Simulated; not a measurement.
Results of a calculation; reference values are marked as such.
Neutral nitrogen, configuration [He] 2s2 2p3. Code: a radial shooting solver on a logarithmic mesh with Libxc functionals. Model: scalar-relativistic Kohn-Sham, r2SCAN, spin-polarised, spherical densities, finite nucleus; open shells are filled with parallel spins first; meta-GGA in the generalised Kohn-Sham scheme; Fermi nuclear charge, rms radius 2.5582 fm.

Unscreened Slater integrals over Kohn-Sham orbitals (hartree). They are taken over the spin-up orbitals.

integral,value
"F0(2p,2p)",0.65691
"F2(2p,2p)",0.29366
"F0(2p,2s)",0.67676
"G1(2p,2s)",0.41305
"F0(2p,1s)",0.95303
"G1(2p,1s)",0.092300
"F0(2s,2s)",0.70132
"F0(2s,1s)",0.99792
"G0(2s,1s)",0.072019
"F0(1s,1s)",4.1042

Derived for the open shells (J is the average intra-shell exchange parameter used in DFT+U). 2p: J = F2/5 = 0.05873 hartree.

Run time: the calculation behind this needed 0.1 s (wall time) on one thread (processor not recorded).
